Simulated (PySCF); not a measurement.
²⁹Si shieldings along a series

GIAO PBE0/pcSseg-1 on GFN2-xTB geometries (PySCF, gas phase, non-relativistic):

```csv
SMILES,Hirshfeld charge (e) of Si,σ(Si) (ppm)
C=C(F)[Si@@H]1C[C@@H]1N(C)CC,0.320,484.6
C=C(F)[Si@@H]1C[C@@H]1N(C)C,0.320,475.9
C=C(F)[Si@@H]1NC[C@@H]1N(C)C,0.390,366.0
C=C[Si@@H]1C[C@H]1N(C)C,0.318,469.3
C=C(F)[Si@@H]1CC[C@@H]1N(C)C,0.357,365.2
C[C@@H](F)[Si@H]1C[C@@H]1N(C)C,0.321,456.0
C=C(Cl)[Si@@H]1C[C@@H]1N(C)C,0.308,460.5
```

Question: Fit σ(Si) as a line in the Hirshfeld charge of Si. How well does it hold?

Answer: σ = 970.1 − 1591.0 x, with x in e; correlation -0.91, rms deviation 20.1 ppm, largest 36.9 ppm at `C=C(F)[Si@@H]1CC[C@@H]1N(C)C`. A charge says how many electrons sit at the atom, not how easily they circulate, so such a line holds only within like compounds.

Question: A further member, `C=C(CF)[Si@@H]1C[C@@H]1N(C)C`, has x = 0.321. What does the line predict, and what does the calculation give?

Answer: The line gives 459.4 ppm; the calculation 465.2 ppm, a difference of 5.8 ppm, within the usual scatter of the fit.

Time and hardware: 8 timed runs behind this (PBE0/pcSseg-1 NMR shielding; inputs of 21 to 24 atoms) took 59 to 94 s of wall time each (median 69 s), on one thread of AMD EPYC 7R43 or Arm Neoverse V2. The hosts were shared, so the times are rough.
